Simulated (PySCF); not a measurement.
A mixed set of molecules. Method: TDDFT B3LYP/def2-SVPD, vertical, gas phase, core orbitals frozen in the response (PySCF). Geometries: GFN2-xTB; one conformer of each isolated species. Triplets are in the Tamm–Dancoff approximation.

Question: Rank by computed HOMO–LUMO gap, lowest first.
A. `[SiH2]([Si@H](CC)[SiH3])P`
B. `O=S(=O)(OC)CCF`
C. `CC#C[Si@H](C)C(F)(F)F`
D. `C=CC#P`
E. `O=C(F)C1=COC=C1`

Answer: D (4.58 eV), E (5.53 eV), A (6.35 eV), C (7.32 eV), B (8.83 eV).

| SMILES | gap (eV) | S1 (eV) | f (S1) | α (au) | first f ≥ 0.01 (nm) | S1 mainly |
| --- | --- | --- | --- | --- | --- | --- |
| C=CC#P | 4.58 | 3.83 | 0.000 | 66.2 | 297 | H-1→L (85%) |
| O=C(F)c1ccoc1 | 5.53 | 5.04 | 0.058 | 62.9 | 246 | H→L (92%) |
| CC[Si@H]([SiH3])[SiH2]P | 6.35 | 5.53 | 0.011 | 142.2 | 224 | H→L (98%) |
| CC#C[Si@H](C)C(F)(F)F | 7.32 | 5.89 | 0.001 | 90.3 | 176 | H-1→L (75%) |
| COS(=O)(=O)CCF | 8.83 | 7.96 | 0.002 | 68.5 | 150 | H→L (95%) |

H and L stand for HOMO and LUMO.

- `C=CC#P`: Löwdin shares by element: HOMO carbon 63%, phosphorus 33%; LUMO carbon 57%, phosphorus 36%.
- `O=C(F)c1ccoc1`: Löwdin shares by element: HOMO carbon 82% or more (atoms not listed hold the other 18%); LUMO carbon 57% or more, oxygen 20% or more (atoms not listed hold the other 23%).
- `CC[Si@H]([SiH3])[SiH2]P`: Löwdin shares by element: HOMO phosphorus 62%, silicon 15% or more, hydrogen 13% or more; LUMO silicon 58%, hydrogen 8% or more (atoms not listed hold the other 34%).
- `CC#C[Si@H](C)C(F)(F)F`: Löwdin shares by element: HOMO (one of a set within 0.03 eV) carbon 79% or more, silicon 5% (atoms not listed hold the other 16%); LUMO carbon 48% or more, silicon 22% (atoms not listed hold the other 29%).
- `COS(=O)(=O)CCF`: Löwdin shares by element: HOMO oxygen 65%, carbon 9% or more (atoms not listed hold the other 26%); LUMO hydrogen 22% or more, sulfur 20%, carbon 12% or more (atoms not listed hold the other 45%).

Timing: 5 timed runs behind this (TDDFT B3LYP/def2-SVPD; inputs of 7 to 19 atoms) needed 10 to 91 s of wall time each (median 59 s), on one thread of Arm Neoverse N1 (where recorded). Some hosts were shared, so the times are rough.
